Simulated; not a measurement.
C2H, charge +1, singlet, geometry from GFN2-xTB (a state made from the parent by changing its charge); WB97X/STO-3G.

The input:
Input:
```yaml
crystal:
  periodic: [false, false, false]
  atoms:
    - {symbol: C, position_ang: [-0.00000000, -0.00000000, -0.71786075]}
    - {symbol: C, position_ang: [0.00000000, 0.00000000, 0.45571621]}
    - {symbol: H, position_ang: [0.00000000, 0.00000000, 1.57286727]}
basis:
  gaussian:
    orbitals: STO-3G
hamiltonian:
  xc: {name: wB97X}
total_charge: 1
```

Q: Predict the main parts of the log of this run.

A: 
```
Functional definition: wB97X
143 factors; integrals over basis functions are off by at most 4.2e-5 eV
53 factors; integrals over basis functions are off by at most 1.5e-6 eV
mean field evaluation 1: about -2042.4797 eV, gradient 2.6e1 eV
mean field evaluation 2: about -2040.8440 eV, gradient 3.6e1 eV
mean field evaluation 4: about -2044.4998 eV, gradient 5.9e-1 eV
mean field evaluation 8: about -2044.4424 eV, gradient 4.3e-3 eV
mean field evaluation 16: about -2044.4197 eV, gradient 3.1e0 eV
mean field evaluation 32: about -2044.4495 eV, gradient 7.7e-2 eV
mean field -2044.44978543 eV, -75.1321438367 hartree, gradient 7.8e-6 eV, S^2 0.000000; 5 other end points of the search recorded, 0 dependent functions left out
reference -2044.44977574 eV, -75.1321434807 hartree; 6, 6 occupied and 5, 5 virtual orbitals, 143 factors
Total energy: -2044.44977574 eV, -75.1321434807 hartree
```
